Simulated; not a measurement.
Reactions of `C[S][Ga]([OH])[F]`.

Gas-phase electronic energies from the program, PBE0-D4/def2-TZVP geometries. CCSD(T)/CBS adds triple-zeta CCSD(T) − MP2 to the extrapolated MP2 energy (def2 sets, frozen cores). This one scheme is used for every species. Functionals use def2-TZVPP. For Br, Ga outer-core shells are correlated without core-valence functions, which leaves a few kJ/mol of doubt a bond. Scalar relativity is left out up to krypton. One conformer a species, not always the lowest. Close contacts that the SMILES don't draw, and that count in the energies: Br···B 2.29 Å in `[SiH3]BCBr`.

```csv
reaction,PBE-D4 (eV),CCSD(T)/CBS(def2) (eV)
`C[S][Ga]([OH])[F]` + `CNC` → `C[N](C)[Ga]([OH])[F]` + CH₃SH,0.55,0.45
`C[S][Ga]([OH])[F]` + `CO[Si](Cl)(Cl)Cl` → `C[O][Ga]([OH])[F]` + `CS[Si](Cl)(Cl)Cl`,0.83,0.92
`C[S][Ga]([OH])[F]` + `[SiH3]BCBr` → `[OH][Ga]([F])[CH2]Br` + `CSB[SiH3]`,0.04,0.05
`C[S][Ga]([OH])[F]` + `C=C(F)BCl` → `C[S][Ga]([F])[F]` + `C=C(O)BCl`,-0.37,-0.33
`C[S][Ga]([OH])[F]` + `CCBS` → `C[CH2][Ga]([OH])[F]` + `CSBS`,0.07,0.11
`C[S][Ga]([OH])[F]` + `[F][Ga]([F])[Cl]` → `[OH][Ga]([F])[Cl]` + `C[S][Ga]([F])[F]`,-0.06,-0.05
`C[S][Ga]([OH])[F]` + HBr → `[OH][Ga]([F])[Br]` + CH₃SH,-0.29,-0.32
`C[S][Ga]([OH])[F]` + `N[Si]O` → `CO[Si]N` + `[OH][Ga]([F])[SH]`,0.34,0.35
`C[S][Ga]([OH])[F]` + `C[SiH2]S[SiH2]Cl` → `C[S][Ga]([CH3])[F]` + `O[SiH2]S[SiH2]Cl`,-0.41,-0.45
`C[S][Ga]([OH])[F]` + CH₄ → `C[S][Ga]([CH3])[F]` + H₂O,0.61,0.61
```

Largest T1 diagnostic: 0.015, for `CSB[SiH3]`.

Wall times of runs on species here (2 to 13 atoms): PBE-D4/def2-TZVPP single point (28 runs), 0.25 to 7.5 s each on 2 to 4 threads, plus one NVIDIA H100 GPU for one of the runs; PBE0-D4/def2-TZVP vibrational analysis (25 runs), 0.8 s to 4.3 min each on 2 to 4 threads. They ran on various AMD EPYC, Arm Neoverse and Intel Xeon processors (where recorded). Some hosts and some GPUs were shared with other jobs. The program was a development build.
